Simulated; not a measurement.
Pa XXXVIII, configuration [Kr] 4d10 4f8. Method: scalar-relativistic Kohn-Sham, SCAN, spin-polarised, spherical densities, finite nucleus; open shells are filled with parallel spins first (spin-orbit coupling, left out, can overturn this in heavy ions); meta-GGA in the generalised Kohn-Sham scheme; Fermi nuclear charge, rms radius 5.6995 fm; computed with a radial shooting solver on a logarithmic mesh with Libxc functionals.

Unscreened Slater integrals over Kohn-Sham orbitals (hartree). They are taken over the spin-up orbitals.

| integral | value |
|---|---|
| F0(4f,4f) | 2.8005 |
| F2(4f,4f) | 1.4850 |
| F4(4f,4f) | 0.96943 |
| F6(4f,4f) | 0.70940 |
| F0(4f,4d) | 2.6887 |
| F2(4f,4d) | 1.3442 |
| F4(4f,4d) | 0.87397 |
| G1(4f,4d) | 1.4080 |
| G3(4f,4d) | 0.96237 |
| G5(4f,4d) | 0.70439 |
| F0(4f,4p) | 2.7101 |
| F2(4f,4p) | 1.3744 |
| G2(4f,4p) | 1.1142 |
| G4(4f,4p) | 0.81140 |
| F0(4d,4d) | 2.6312 |
| F2(4d,4d) | 1.3440 |
| F4(4d,4d) | 0.91275 |
| F0(4d,4p) | 2.6479 |
| F2(4d,4p) | 1.3607 |
| G1(4d,4p) | 1.7038 |
| G3(4d,4p) | 1.0865 |
| F0(4p,4p) | 2.6712 |
| F2(4p,4p) | 1.3944 |

Derived for the open shells (J is the average intra-shell exchange parameter used in DFT+U). 4f: F4/F2 = 0.653, F6/F2 = 0.478, J = (286 F2 + 195 F4 + 250 F6)/6435 = 0.1229 hartree.

Cost: the run behind this took 0.2 s of wall time on one thread (processor not recorded).
